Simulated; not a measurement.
`CC[SiH2]F` + H₂ → `C[SiH2]F` + CH₄  (hydrogenolysis of a C–C bond)

Program: an electronic-structure code. Geometries: PBE0-D4/def2-TZVP. ΔE: electronic, gas phase. CCSD(T)/CBS adds triple-zeta CCSD(T) − MP2 to the extrapolated MP2 energy (def2 sets, frozen cores). This one scheme is used for every species. Each species was taken in one conformer, which may not be the lowest.

```csv
species,CCSD(T)/CBS(def2) energy (Eh)
`CC[SiH2]F`,-469.26003
H₂,-1.17544
`C[SiH2]F`,-430.00374
CH₄,-40.46206
```

Q: Work out ΔE.

A: ΔE = (-430.00374) + (-40.46206) − (-469.26003) − (-1.17544) = -0.03033 Eh = -0.83 eV.

Q: What do rigid-rotor, harmonic-oscillator terms from PBE0-D4/def2-TZVP frequencies (298.15 K, 1 bar) make of the CCSD(T)/CBS value? (An estimate is asked.)

A: Computed: ΔZPE = +0.15 eV, ΔH = -0.69 eV, ΔS = 23 J/(mol·K), ΔG = -0.76 eV.

Largest T1 diagnostic among the species: 0.010.

The D4 term adds +0.09 eV with B3LYP and +0.05 eV with PBE0; it sums over pairs of atoms, weighted by their polarisabilities, and B3LYP, whose exchange is more repulsive, gets the larger term. Leaving LDA and LC-ωPBE aside and taking each functional with its dispersion term where it has one, the values, not all of them listed here, spread over 0.17 eV, from B97M-V to revPBE-D4. LDA lies +0.07 eV from PBE without D4.

B3LYP here is the variant with VWN-RPA as its local correlation; programs differ in this.

Wall times of runs on species here (2 to 11 atoms): PBE0-D4/def2-TZVP relaxation (4 runs), 0.15 to 22 s each on 2 threads, plus one NVIDIA H100 GPU for one of the runs; PBE0-D4/def2-TZVP vibrational analysis (4 runs), 0.15 s to 1.7 min each on 2 threads, plus one NVIDIA H100 GPU for one of the runs. The processor was AMD EPYC 7R13 (where recorded). Some hosts and some GPUs were shared, and the program was a development build.
